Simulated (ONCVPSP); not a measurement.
## Np (Z = 93): ONCV pseudisation with PBE, scalar-relativistic reference atom.

ONCVPSP 4.0.1 was run on this input:

```
# ATOM AND REFERENCE CONFIGURATION
# atsym  z   nc   nv     iexc    psfile
  Np 93.00   13    5        4      upf
#
#   n    l    f
    1    0    2.00
    2    0    2.00
    2    1    6.00
    3    0    2.00
    3    1    6.00
    3    2   10.00
    4    0    2.00
    4    1    6.00
    4    2   10.00
    4    3   14.00
    5    0    2.00
    5    1    6.00
    5    2   10.00
    5    3    4.00
    6    0    2.00
    6    1    6.00
    6    2    1.00
    7    0    1.50
#
# PSEUDOPOTENTIAL AND OPTIMIZATION
# lmax
    3
#
#   l,   rc,      ep,       ncon, nbas, qcut
    0    2.40    0.00    3    6    5.00
    1    2.35    0.00    4    9    7.00
    2    2.95    0.00    4    8    3.50
    3    1.65    0.00    3    8   11.70
#
# LOCAL POTENTIAL
# lloc, lpopt,  rc(5),   dvloc0
    4    5    1.10    0.00
#
# VANDERBILT-KLEINMAN-BYLANDER PROJECTORs
# l, nproj, debl
    0    2    2.80
    1    2    1.70
    2    2    2.60
    3    2    1.50
#
# MODEL CORE CHARGE
# icmod, fcfact, rcfact
    3    4.25    1.75
#
# LOG DERIVATIVE ANALYSIS
# epsh1, epsh2, depsh
   -3.00    5.00    0.02
#
# OUTPUT GRID
# rlmax, drl
    6.00    0.01
#
# TEST CONFIGURATIONS
# ncnf
    4
# nvcnf
#   n    l    f
    5
    5    3    4.00
    6    0    2.00
    6    1    6.00
    6    2    1.00
    7    0    2.00
#
    5
    5    3    4.00
    6    0    2.00
    6    1    6.00
    6    2    1.00
    7    0    1.00
#
    5
    5    3    4.00
    6    0    2.00
    6    1    6.00
    6    2    1.00
    7    0    0.00
#
    6
    5    3    4.00
    6    0    2.00
    6    1    6.00
    6    2    0.00
    7    0    2.00
    7    1    1.00
#
```

Command:

```bash
oncvpsp.x < Np.dat > Np.out
```

Resulting log (shortened: citation, most of the input echo, consistency checks and plot data are left out):

```
ONCVPSP  (Optimized Norm-Conservinng Vanderbilt PSeudopotential)
scalar-relativistic version 4.0.1

#   n    l    f        energy (Ha)
    1    0    2.00    -4.3817394E+03
    2    0    2.00    -8.2278046E+02
    2    1    6.00    -6.8040423E+02
    3    0    2.00    -2.0859330E+02
    3    1    6.00    -1.6920221E+02
    3    2   10.00    -1.3574396E+02
    4    0    2.00    -5.3620783E+01
    4    1    6.00    -4.0767706E+01
    4    2   10.00    -2.8073832E+01
    4    3   14.00    -1.4690737E+01
    5    0    2.00    -1.2088295E+01
    5    1    6.00    -8.0959677E+00
    5    2   10.00    -3.9541094E+00
    5    3    4.00    -2.6494140E-01
    6    0    2.00    -1.9443064E+00
    6    1    6.00    -9.9025218E-01
    6    2    1.00    -1.8252592E-01
    7    0    1.50    -2.4968621E-01

Reference configufation results
  iterations    26
  all-electron total energy (Ha)   -2.87672230D+04

Begin loop to  construct optimized pseudo wave functions
and semi-local pseudopoentials for all angular momenta

Calculating optimized projector #   1

 for l=   0

    Fraction of norm inside rc  0.968143
    Optimizing pswf for qcut=   5.00 a_B^-1,  ecut=  12.49 Ha
    Residual kinetic energy error=  4.60D-06 Ha

    Energy error per electron        Cutoff
         Ha          eV             Ha
         0.01000     0.27211        5.93
         0.00100     0.02721        8.39
         0.00010     0.00272       10.28
         0.00001     0.00027       11.92

Calculating optimized projector #   2

 for l=   0

    Fraction of norm inside rc  0.098570
    Optimizing pswf for qcut=   5.00 a_B^-1,  ecut=  12.49 Ha
    Residual kinetic energy error=  4.66D-06 Ha

    Energy error per electron        Cutoff
         Ha          eV             Ha
         0.01000     0.27211        4.61
         0.00100     0.02721        8.20
         0.00010     0.00272       10.35
         0.00001     0.00027       11.94

   Wellstate for l =  1  n =  8
     eigenvalue =   0.7097
     asymptotic potential =   1.2097
     half-point radius =  5.5915

Calculating optimized projector #   1

 for l=   1

    Fraction of norm inside rc  0.844532
    Optimizing pswf for qcut=   7.00 a_B^-1,  ecut=  24.53 Ha
    Residual kinetic energy error=  7.46D-09 Ha

    Energy error per electron        Cutoff
         Ha          eV             Ha
         0.01000     0.27211        9.82
         0.00100     0.02721       13.66
         0.00010     0.00272       16.63
         0.00001     0.00027       19.06

Calculating optimized projector #   2

 for l=   1

    Fraction of norm inside rc  0.087665
    Optimizing pswf for qcut=   7.00 a_B^-1,  ecut=  24.53 Ha
    Residual kinetic energy error=  2.32D-08 Ha

    Energy error per electron        Cutoff
         Ha          eV             Ha
         0.01000     0.27211        8.75
         0.00100     0.02721       13.51
         0.00010     0.00272       16.90
         0.00001     0.00027       19.56

   Wellstate for l =  2  n =  9
     eigenvalue =   2.4175
     asymptotic potential =   2.9175
     half-point radius =  5.2445

Calculating optimized projector #   1

 for l=   2

    Fraction of norm inside rc  0.546654
    Optimizing pswf for qcut=   3.50 a_B^-1,  ecut=   6.14 Ha
    Residual kinetic energy error=  6.64D-05 Ha

    Energy error per electron        Cutoff
         Ha          eV             Ha
         0.01000     0.27211        3.51
         0.00100     0.02721        4.85
         0.00010     0.00272        5.93
         0.00001     0.00027       12.65

Calculating optimized projector #   2

 for l=   2

    Fraction of norm inside rc  0.189173
    Optimizing pswf for qcut=   3.50 a_B^-1,  ecut=   6.14 Ha
    Residual kinetic energy error=  6.59D-04 Ha

    Energy error per electron        Cutoff
         Ha          eV             Ha
         0.01000     0.27211        5.15
         0.00100     0.02721        5.98
         0.00010     0.00272       10.54
         0.00001     0.00027       17.95

   Wellstate for l =  3  n =  6
     eigenvalue =   1.2351
     asymptotic potential =   1.7351
     half-point radius =  2.9262

Calculating optimized projector #   1

 for l=   3

    Fraction of norm inside rc  0.726944
    Optimizing pswf for qcut=  11.71 a_B^-1,  ecut=  68.57 Ha
    Residual kinetic energy error=  1.38D-08 Ha

    Energy error per electron        Cutoff
         Ha          eV             Ha
         0.01000     0.27211       37.88
         0.00100     0.02721       45.83
         0.00010     0.00272       52.24
         0.00001     0.00027       57.50

Calculating optimized projector #   2

 for l=   3

    Fraction of norm inside rc  0.155616
    Optimizing pswf for qcut=  11.71 a_B^-1,  ecut=  68.57 Ha
    Residual kinetic energy error=  2.80D-08 Ha

    Energy error per electron        Cutoff
         Ha          eV             Ha
         0.01000     0.27211       37.31
         0.00100     0.02721       45.95
         0.00010     0.00272       52.86
         0.00001     0.00027       58.43

Construct Vanderbilt / Kleinmman-Bylander projectors

B matrix Hermiticity error, ll=   0
   1   2    1.7874E-04

  Orthonormal projector coefficients  1.5031E+01  1.1445E+00

B matrix Hermiticity error, ll=   1
   1   2   -1.6003E-04

  Orthonormal projector coefficients  1.1322E+01  9.2990E-01

B matrix Hermiticity error, ll=   2
   1   2    1.1759E-04

  Orthonormal projector coefficients  7.2102E+00  5.9009E-01

B matrix Hermiticity error, ll=   3
   1   2    3.2077E-04

  Orthonormal projector coefficients -2.8852E+00 -1.5326E+00

Model core correction analysis
  based on d2Exc/dn_idn_j

d2excae - all-electron derivatives

   -1.524387D-02   -1.595099D-02   -1.255215D-02   -5.419483D-03
   -2.880802D-03
   -1.595077D-02   -2.291148D-02   -1.820524D-02   -5.193508D-03
   -1.619443D-03
   -1.255190D-02   -1.820519D-02   -2.012026D-02   -1.033895D-02
   -3.571791D-03
   -5.419186D-03   -5.193303D-03   -1.033867D-02   -1.797371D-02
   -1.801129D-02
   -2.880073D-03   -1.619034D-03   -3.570349D-03   -1.800897D-02
   -2.611890D-02

d2excps - pseudofunction derivatives with no core correction

   -3.110572D-02   -2.774162D-02   -1.765027D-02   -6.291033D-03
   -3.996550D-03
   -2.774012D-02   -3.150592D-02   -1.936873D-02   -5.770711D-03
   -2.743065D-03
   -1.765061D-02   -1.936884D-02   -2.135359D-02   -1.073013D-02
   -3.737334D-03
   -6.290815D-03   -5.770538D-03   -1.072987D-02   -1.801012D-02
   -1.809456D-02
   -3.995930D-03   -2.742442D-03   -3.735872D-03   -1.809224D-02
   -2.626309D-02

rms 2nd derivative error    5.166369E-03

rmatch, rhocmatch    1.1801    5.7132

Teter function model core charge with specified parameters

d2excps - pseudofunction derivatives with core correction

   -1.597867D-02   -1.477907D-02   -1.073819D-02   -4.787407D-03
   -2.895572D-03
   -1.477909D-02   -1.520855D-02   -1.186596D-02   -4.171723D-03
   -1.504814D-03
   -1.073815D-02   -1.186591D-02   -1.427594D-02   -8.431622D-03
   -3.349828D-03
   -4.787319D-03   -4.171606D-03   -8.431544D-03   -1.619609D-02
   -1.724080D-02
   -2.895021D-03   -1.504521D-03   -3.348755D-03   -1.723833D-02
   -2.528283D-02

rms 2nd derivative error    2.821799E-03

Pseudoatom total energy  -61.552494

Diagnostic tests using Vanderbilt-Kleinman-Bylander pseudopotentials
  1 or more projectors used as specified by nproj input data

   l    rcore       rmatch      e in        delta e   norm test  slope test

   0   2.4048895   2.4779071  -1.9443064   0.0000041   1.0001697   1.0001617
   0   2.4048895   2.4779071  -0.2496862   0.0000036   1.0000377   1.0000090

   1   2.3621158   2.4338347  -0.9902522  -0.0000005   1.0001067   1.0001133
   1   2.3621158   2.4338347   0.7097478   0.0000158   1.0002157   1.0002157

   2   2.9649983   3.0550221  -0.1825259  -0.0000000   1.0000150   1.0000170
   2   2.9649983   3.0550221   2.4174741   0.0000212   0.9999107   0.9999107

   3   1.6596645   1.7100556  -0.2649414  -0.0000048   1.0001618   1.0001395
   3   1.6596645   1.7100556   1.2350586  -0.0000050   1.0004690   1.0004690

 Testing for bound ghosts
   n   l    E NL Schr. Eq   E Basis Diag.   E Cutoff

       0                       -9.054703     22.37  WARNING - GHOST(-)
   1   0       -1.944302       -1.944187     22.37
   2   0       -0.249683       -0.238327     22.37

       1                       -3.352879     71.01  WARNING - GHOST(-)
   2   1       -0.990253       -0.990248     71.01

   3   2       -0.182526       -0.181618     39.14

   4   3       -0.264946       -0.262949    141.14

 Testing for highly-localized positive-energy ghosts
       l    <radius>/rc     E Basis Diag.   E Cutoff

       2        0.221335        2.118951     39.14  WARNING - GHOST(+)

Test configuration 0

   n   l     f        eae           eps        diff
   1   0  2.0000-4381.73944526
   2   0  2.0000 -822.78046279
   2   1  6.0000 -680.40423062
   3   0  2.0000 -208.59329687
   3   1  6.0000 -169.20221494
   3   2 10.0000 -135.74395692
   4   0  2.0000  -53.62078316
   4   1  6.0000  -40.76770561
   4   2 10.0000  -28.07383174
   4   3 14.0000  -14.69073674
   5   0  2.0000  -12.08829484
   5   1  6.0000   -8.09596768
   5   2 10.0000   -3.95410938
   5   3  4.0000   -0.26494140   -0.26494622   -4.82D-06
   6   0  2.0000   -1.94430636   -1.94430224    4.12D-06
   6   1  6.0000   -0.99025218   -0.99025265   -4.67D-07
   6   2  1.0000   -0.18252592   -0.18252594   -2.20D-08
   7   0  1.5000   -0.24968621   -0.24968258    3.63D-06

    Total energies and differences
      AE_ref= -2.87672230D+04  AE_tst= -2.87672230D+04  dif=  0.00D+00
      PS_ref= -6.15524935D+01  PS_tst= -6.15524935D+01  dif=  7.11D-15
      PSP excitation error= -7.11D-15

Test configuration 1

   n   l     f        eae           eps        diff
   1   0  2.0000-4381.63090390
   2   0  2.0000 -822.67236553
   2   1  6.0000 -680.29612581
   3   0  2.0000 -208.48534622
   3   1  6.0000 -169.09426325
   3   2 10.0000 -135.63601711
   4   0  2.0000  -53.51278466
   4   1  6.0000  -40.65970604
   4   2 10.0000  -27.96584049
   4   3 14.0000  -14.58276134
   5   0  2.0000  -11.98030873
   5   1  6.0000   -7.98796134
   5   2 10.0000   -3.84608723
   5   3  4.0000   -0.15698419   -0.15682543    1.59D-04
   6   0  2.0000   -1.83585275   -1.83576351    8.92D-05
   6   1  6.0000   -0.88170864   -0.88198196   -2.73D-04
   6   2  1.0000   -0.08316940   -0.08321334   -4.39D-05
   7   0  2.0000   -0.15818048   -0.15805558    1.25D-04

    Total energies and differences
      AE_ref= -2.87672230D+04  AE_tst= -2.87673246D+04  dif= -1.02D-01
      PS_ref= -6.15524935D+01  PS_tst= -6.16541448D+01  dif= -1.02D-01
      PSP excitation error=  2.38D-05

Test configuration 2

   n   l     f        eae           eps        diff
   1   0  2.0000-4381.85835401
   2   0  2.0000 -822.89883156
   2   1  6.0000 -680.52260873
   3   0  2.0000 -208.71143963
   3   1  6.0000 -169.32035813
   3   2 10.0000 -135.86209176
   4   0  2.0000  -53.73897273
   4   1  6.0000  -40.88589507
   4   2 10.0000  -28.19201030
   4   3 14.0000  -14.80889190
   5   0  2.0000  -12.20643579
   5   1  6.0000   -8.21412861
   5   2 10.0000   -4.07228934
   5   3  4.0000   -0.38282023   -0.38318080   -3.61D-04
   6   0  2.0000   -2.06291739   -2.06315368   -2.36D-04
   6   1  6.0000   -1.10859206   -1.10841926    1.73D-04
   6   2  1.0000   -0.29015956   -0.29027347   -1.14D-04
   7   0  1.0000   -0.34711395   -0.34743992   -3.26D-04

    Total energies and differences
      AE_ref= -2.87672230D+04  AE_tst= -2.87670741D+04  dif=  1.49D-01
      PS_ref= -6.15524935D+01  PS_tst= -6.14034471D+01  dif=  1.49D-01
      PSP excitation error= -1.53D-04

Test configuration 3

   n   l     f        eae           eps        diff
   1   0  2.0000-4382.12256016
   2   0  2.0000 -823.16167157
   2   1  6.0000 -680.78547106
   3   0  2.0000 -208.97361063
   3   1  6.0000 -169.58252759
   3   2 10.0000 -136.12425384
   4   0  2.0000  -54.00122133
   4   1  6.0000  -41.14813707
   4   2 10.0000  -28.45422147
   4   3 14.0000  -15.07103630
   5   0  2.0000  -12.46844415
   5   1  6.0000   -8.47615706
   5   2 10.0000   -4.33432583
   5   3  4.0000   -0.64332015   -0.64551639   -2.20D-03
   6   0  2.0000   -2.32545404   -2.32718662   -1.73D-03
   6   1  6.0000   -1.36909392   -1.36936748   -2.74D-04
   6   2  1.0000   -0.52595342   -0.52732948   -1.38D-03

    Total energies and differences
      AE_ref= -2.87672230D+04  AE_tst= -2.87666238D+04  dif=  5.99D-01
      PS_ref= -6.15524935D+01  PS_tst= -6.09517818D+01  dif=  6.01D-01
      PSP excitation error= -1.48D-03

Test configuration 4

   n   l     f        eae           eps        diff
   1   0  2.0000-4381.72180724
   2   0  2.0000 -822.76464397
   2   1  6.0000 -680.38840073
   3   0  2.0000 -208.57658145
   3   1  6.0000 -169.18548170
   3   2 10.0000 -135.72744404
   4   0  2.0000  -53.60395901
   4   1  6.0000  -40.75090638
   4   2 10.0000  -28.05707980
   4   3 14.0000  -14.67388907
   5   0  2.0000  -12.07156094
   5   1  6.0000   -8.07945349
   5   2 10.0000   -3.93839397
   5   3  4.0000   -0.24802748   -0.24761858    4.09D-04
   6   0  2.0000   -1.93041122   -1.92923601    1.18D-03
   6   1  6.0000   -0.97148110   -0.97326701   -1.79D-03
   7   0  2.0000   -0.20533108   -0.20539713   -6.61D-05
   7   1  1.0000   -0.07190592   -0.07186924    3.67D-05

    Total energies and differences
      AE_ref= -2.87672230D+04  AE_tst= -2.87672673D+04  dif= -4.43D-02
      PS_ref= -6.15524935D+01  PS_tst= -6.15961664D+01  dif= -4.37D-02
      PSP excitation error= -6.60D-04
```

Note: ghosts flagged at negative energy: s at -246.4 eV, p at -91.2 eV; GHOST(+) flagged for d at 57.7 eV. A true bound ghost makes a file unfit for plane-wave use.

The run took about 5.1 s on one core of a shared server CPU.
